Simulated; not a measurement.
CH3BClFO (`OC(F)BCl`). Total charge 0; spin multiplicity 1.

Cartesian coordinates in Å:
```
O -1.3873 -0.0001 -0.4142
C -0.1507 -0.4533 -0.0125
F 0.3908 -1.3125 -0.9740
B 0.8109 0.8091 0.0750
Cl 1.5782 1.2074 1.5765
H -2.0475 -0.6866 -0.2764
H -0.2102 -1.0500 0.9058
H 1.0158 1.4858 -0.8803
```

(1) List the harmonic frequencies (cm⁻¹, unscaled) at PBE0-D4/def2-TZVP. (An estimate is asked.)

(2) Is this a minimum?

(3) Give the ideal-gas thermochemistry at 298.15 K and 1 bar (rigid rotor, harmonic oscillator; point group C1, symmetry number 1).

(4) And at 400, 500, 600, 800 and 1000 K?

## Answers

(1) Computed: 21, 237, 257, 347, 389, 565, 814, 849, 967, 994, 1090, 1176, 1233, 1362, 1465, 2691, 3042, 3837.

(2) Yes, all 18 modes are real.

(3) Zero-point energy 127.6 kJ/mol; H(298) − E = 145.5 kJ/mol; entropy 334.5 J/(mol·K), of which translation 165.8, rotation 112.2, vibration 56.6; G(298) − E = 45.8 kJ/mol. Modes under 100 cm⁻¹ are hindered rotations or soft bends, so the harmonic entropy is rough.

(4) 
| T (K) | H − E (kJ/mol) | S (J/mol/K) | G − E (kJ/mol) |
| --- | --- | --- | --- |
| 400 | 155.1 | 362.1 | 10.3 |
| 500 | 165.9 | 386.2 | -27.2 |
| 600 | 177.9 | 408.1 | -66.9 |
| 800 | 204.4 | 446.0 | -152.4 |
| 1000 | 233.2 | 478.1 | -244.9 |

Wall times of runs on this molecule (8 atoms): PBE0-D4/def2-TZVP relaxation, 88 s; PBE0-D4/def2-TZVP vibrational analysis, 2 min. They ran on 2 threads of Arm Neoverse V2. The hosts were shared, so the times are rough. The program was a development build.
